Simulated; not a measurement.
Values are calculated unless marked as measured or tabulated.
The mercury ion Hg46+, 34 electrons, occupied as [Ar] 3d8 4s2 4p6 (not the ground configuration).

Level of theory: scalar-relativistic Kohn-Sham, PBE, spin-unpolarised, spherical densities, point nucleus (a radial shooting solver on a logarithmic mesh with Libxc functionals).

Energy parts (eV):
part                       energy
total                  -489833.51
kinetic                 555443.65
electron-nucleus      -1131982.20
Hartree                  94096.40
exchange-correlation     -7391.37

Orbitals (lengths in bohr, moments of r in powers of bohr; r(90%) holds 90 % of the orbital's charge):
orbital	occ.	eigenvalue (eV)	<r^4>	r(90%)	<r^2>
1s	2	-85678.52	3.989e-07	0.0303	0.0003806
2s	2	-17228.06	0.00005761	0.108	0.005771
2p	6	-15199.63	0.00004701	0.103	0.004874
3s	2	-5827.616	0.001899	0.259	0.03573
3p	6	-5237.698	0.002039	0.264	0.03636
3d	8	-4653.239	0.001484	0.245	0.02951
4s	2	-2749.312	0.02714	0.499	0.1401
4p	6	-2527.119	0.03128	0.518	0.1494
4d	0	-2293.084	0.03120	0.520	0.1466
4f	0	-2077.346	0.02229	0.482	0.1207
5s	0	-1593.464	0.2129	0.828	0.3996
5p	0	-1490.374	0.2473	0.860	0.4292

The highest occupied level is 4p at -2527.1 eV. Summed over all electrons, <r^2> = 1.744 bohr^2, which gives a Langevin (diamagnetic) susceptibility term of -1.38 x 10^-6 cm^3/mol.

The calculation behind this took 0.12 s of wall time on one thread (processor not recorded).
